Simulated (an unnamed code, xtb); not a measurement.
One start relaxed at several levels (xtb for GFN2-xTB, else the unnamed code in def2-TZVP; the unnamed code runs restricted): C4H9N, drawn as CC1CNC1.

```xyz
14

C      0.4311     1.3833    -0.6546
C     -0.2330     0.0048    -0.6179
N     -0.2009    -1.2806     1.1265
C     -1.0889    -0.2351     0.6145
C      0.6520    -1.0914    -0.0483
H      1.1977     1.4036    -1.4574
H      0.9190     1.6253     0.3146
H     -0.3343     2.1570    -0.8740
H     -0.7361    -0.2837    -1.5670
H      0.3032    -0.9044     1.9646
H     -2.0849    -0.6570     0.3572
H     -1.1579     0.6386     1.3037
H      0.6520    -2.0030    -0.6849
H      1.6806    -0.7574     0.2230
```
Charge 0, spin multiplicity 1.

Bonds are judged by distance (1.2 times the sum of covalent radii, 1.32 for bridging hydrogen, 1.5 where pieces are held stiffly; atoms across a flat four-ring of two O, N, S or halogen bridges, and doubly bridged s-block atoms, are not joined).

```json
[
 {"level": "GFN2-xTB", "first stationary point": "minimum", "lowering from it (kcal/mol)": "0.0", "final structure": "same bonds", "point group": "Cs", "C–C bonds (Å)": "1.516 to 1.538", "C–N bonds (Å)": "1.465", "C–H bonds (Å)": "1.088 to 1.096", "lowest mode (cm⁻¹)": "128", "rough cost (core-s, shared machine)": "-"},
 {"level": "PBE0-D3(BJ)", "first stationary point": "minimum", "lowering from it (kcal/mol)": "0.0", "final structure": "same bonds", "point group": "Cs", "C–C bonds (Å)": "1.507 to 1.539", "C–N bonds (Å)": "1.471", "C–H bonds (Å)": "1.093 to 1.100", "lowest mode (cm⁻¹)": "164", "rough cost (core-s, shared machine)": "1000"}
]
```

GFN2-xTB: Another start of this set ends 1.19 kcal/mol lower at this level (C[C@@H]1CCN1; C1).
PBE0-D3(BJ): Another start of this set ends 14.2 kcal/mol lower at this level (CC(C)=CN; C1).
